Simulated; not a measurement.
Results at the PBE0-D4/def2-TZVP geometry: LUMO energy (PBE/def2-TZVPP) -0.86 eV; LUMO energy (B3LYP/def2-TZVPP) -0.27 eV; HOMO energy (PBE0/def2-TZVPP) -7.27 eV.

Each molecule was computed in one conformer, which needn't be the lowest.

(1) Which molecule gave them?
A. `N=[C](O)[AlH][F]`
B. `Br[SiH2]C1=CN1`
C. `OCN[AsH2]`
D. `P[Se][SiH2][SeH]`

Results:

(1) C. The others give `P[Se][SiH2][SeH]`: -1.81, -1.15, -7.11; `N=[C](O)[AlH][F]`: -2.35, -1.76, -8.08; `Br[SiH2]C1=CN1`: -2.34, -1.60, -6.45.

B3LYP here is the variant with VWN-RPA as its local correlation; programs differ in this.

Wall-clock times of runs on species here: PBE0-D4/def2-TZVP vibrational analysis (3 runs), 1.8 to 7.7 min each. They ran on 2 to 4 threads of AMD EPYC 7B13 or Arm Neoverse V1 (where recorded). Some shared hosts; development build.
